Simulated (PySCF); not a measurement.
# Computed structure and properties of [Y(CN)2]+

System: [Y(CN)2]+ (singlet); start: template (C2v). Method: PySCF 2.14.0, RKS PBE0, Y def2-SVP with ECP28, C def2-SVP, N def2-SVP; non-relativistic Hamiltonian with scalar-relativistic core potentials where named; density fitting; no spin-orbit coupling.

Input of the relaxation:

```python
mol = gto.M(atom='''
Y      0.00000     0.00000    -0.45589
C      2.18520    -0.00000     0.52201
N      3.25310    -0.00000     0.99991
C     -2.18520     0.00000     0.52201
N     -3.25310     0.00000     0.99991''',
    basis={'Y': 'def2-SVP', 'C': 'def2-SVP', 'N': 'def2-SVP'},
    ecp={'Y': 'def2-SVP'},
    charge=1, spin=0)
mf = dft.RKS(mol, xc='PBE0')
mf.grids.atom_grid = (50, 194)
mf = mf.density_fit()  # fitting sets: Y def2-universal-JKFIT, C def2-universal-JKFIT, N def2-universal-JKFIT
mf.conv_tol = 1e-08; mf.max_cycle = 55
mf.kernel(dm0)  # dm0: converged density of the start geometry
# quasi-Newton relaxation in Cartesian coordinates to a largest gradient under 0.00045 Eh/bohr, steps kept in the point group
```

Run from Python with OMP_NUM_THREADS=2; the lines above give its settings. Where DIIS fails, smearing, a level shift and second-order steps follow.
It took 20 s on 2 threads of Arm Neoverse V1, on a shared host, from the converged density of the start.

Course of the relaxation:

```tsv
step	energy above end (eV)	largest force component within the symmetry (eV/Å)
0	0.4090	1.491
1	0.1863	0.665
2	0.0659	0.595
3	0.0382	0.424
4	0.0078	0.211
5	0.0028	0.100
6	0.0023	0.021
7	0.0020	0.022
8	0.0010	0.076
9	0.0004	0.160
10	0.0000	0.024
11	0.0000	0.022
```

Relaxed geometry (C2v):

```xyz
5

Y     0.0000    0.0000   -0.7070
C     1.8472    0.0000    0.5313
N     2.8588    0.0000    1.1161
C    -1.8472    0.0000    0.5313
N    -2.8588    0.0000    1.1161
```

```csv
contact,Å
Y1–C2 (CN),2.224
Y1–C4 (CN),2.224
```

On the finer grid (75, 302):

| Quantity | Value |
| --- | --- |
| HOMO | -14.27 eV |
| LUMO | -8.73 eV |
| Dipole about the centre of mass | 8.81 D |
| Set of Mulliken populations of Y1 outside the core potential | s 2.26, p 6.15, d 0.98, f 0.06 |
| D3(BJ) dispersion energy (not in the energies) | -0.125 eV |

```csv
atom,Mulliken (e),Löwdin (e),spin (e)
Y1,1.56,1.19,0.00
C2,-0.30,-0.20,0.00
N3,0.02,0.11,0.00
C4,-0.30,-0.20,0.00
N5,0.02,0.11,0.00
```

On the grid (50, 194), as all that follows. Harmonic modes: a minimum within the noise of the softest modes; lowest 52 cm⁻¹ (negative: unstable), highest 2276 cm⁻¹, zero-point energy 0.378 eV.

Taking off one CN (charge -1, singlet; the rest: singlet) in vacuum, both parts rigid, costs 13.88 eV; the small basis without counterpoise inflates it. Most of it is the attraction of opposite charges; other ways to part are cheaper, and one spin state was tried for the rest.

Rigid scan of CN along the line from its metal:

| distance to C2 (Å) | energy (eV) |
| --- | --- |
| 1.92 | 0.961 |
| 2.02 | 0.375 |
| 2.12 | 0.083 |
| 2.22 | 0.000 |
| 2.32 | 0.066 |
| 2.42 | 0.234 |
| 2.62 | 0.754 |
| 2.92 | 1.704 |
| 3.32 | 2.913 |
| 3.82 | 4.081 |

One start shape was tried, so this needn't be the lowest isomer.
